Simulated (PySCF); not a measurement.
A series of related molecules.

All values: PBE0/def2-SVPD (PySCF) at GFN2-xTB geometries, gas phase, one conformer each. Core orbitals are frozen in the response; Δα² is half the sum of the squared differences of the principal polarisabilities.

Problem. Rank by dipole moment, highest first.
A. `[H]/[N:8]=[CH:7]\[C:5]([Si@@H:3]([C:2]#[CH:1])[Cl:4])=[CH2:6]` with C2–Si3–C5–C6 5°, Si3–C5–C7–N8 -142°
B. `[H]/[N:6]=[CH:5]\[C:4](=[CH:3]\[C:2]#[N:1])[SiH2:7][Cl:8]` with C3–C4–C5–N6 -39°, C3–C4–Si7–Cl8 -86°
C. `[H]/[N:4]=[CH:3]\[C:2](=[CH2:1])[SiH:5]([Cl:6])[Cl:7]` with C1–C2–C3–N4 178°, C1–C2–Si5–Cl6 5°
D. `Cl[Si@H]1N=CC1=C`

Solution. A (3.36 D), D (2.56 D), C (2.14 D), B (1.86 D).

Problem. Rank by mean static polarisability, highest first.
A. `C=C1C=N[Si@@H]1Cl`
B. `[H]/N=C\C(=C)[SiH2]F`
C. `C(=C)([Si@H](Cl)C#C)/C=N\[H]`
D. `[H]/N=C\C(=C\C#N)[SiH2]Cl`
E. `[H]/N=C\C(=C)[SiH](Cl)Cl`
F. `[H]/N=C\C(=C)[SiH2][SiH2]Cl`

Solution. F (16.47 Å³), C (15.12 Å³), D (14.61 Å³), E (13.94 Å³), A (11.68 Å³), B (10.29 Å³).

All values together:

```
                     SMILES     formula  μ (D)  HOMO (eV)  LUMO (eV)  α (Å³)  Δα (Å³)  electrons  α per electron (Å³)
   [H]/N=C\C(=C)[SiH](Cl)Cl  C3H5Cl2NSi   2.14      -7.82      -1.91   13.94     5.25         78                0.179
       [H]/N=C\C(=C)[SiH2]F    C3H6FNSi   3.43      -7.71      -1.80   10.29     5.06         54                0.191
[H]/N=C\C(=C)[SiH2][SiH2]Cl  C3H8ClNSi2   2.65      -7.51      -1.64   16.47     2.57         78                0.211
          C=C1C=N[Si@@H]1Cl   C3H4ClNSi   2.56      -7.43      -1.69   11.68     5.28         60                0.195
 [H]/N=C\C(=C)[Si@H](Cl)C#C   C5H6ClNSi   3.36      -7.57      -1.71   15.12     6.74         74                0.204
  [H]/N=C\C(=C\C#N)[SiH2]Cl  C4H5ClN2Si   1.86      -8.15      -2.96   14.61     6.30         74                0.197
```

Conformers: `[H]/[N:4]=[CH:3]\[C:2](=[CH2:1])[SiH:5]([Cl:6])[Cl:7]` with C1–C2–C3–N4 178°, C1–C2–Si5–Cl6 5°; `[H]/[N:4]=[CH:3]\[C:2](=[CH2:1])[SiH2:5][F:6]` with C1–C2–C3–N4 -174°, C1–C2–Si5–F6 119°; `[H]/[N:4]=[CH:3]\[C:2](=[CH2:1])[SiH2:5][SiH2:6][Cl:7]` with C1–C2–C3–N4 40°, C1–C2–Si5–Si6 -105°, C2–Si5–Si6–Cl7 32°; `[H]/[N:8]=[CH:7]\[C:5]([Si@@H:3]([C:2]#[CH:1])[Cl:4])=[CH2:6]` with C2–Si3–C5–C6 5°, Si3–C5–C7–N8 -142°; `[H]/[N:6]=[CH:5]\[C:4](=[CH:3]\[C:2]#[N:1])[SiH2:7][Cl:8]` with C3–C4–C5–N6 -39°, C3–C4–Si7–Cl8 -86°.

Problem. How closely does the mean polarisability follow the number of electrons in this set?

Solution. The correlation coefficient is 0.93; α per electron runs from 0.179 to 0.211 Å³.

Run times: 6 timed runs behind this (TDDFT PBE0/def2-SVPD; inputs of 10 to 15 atoms) took 30 to 80 s of wall time each (median 66 s), on one thread of Arm Neoverse N1. The hosts were shared, so the times are rough.
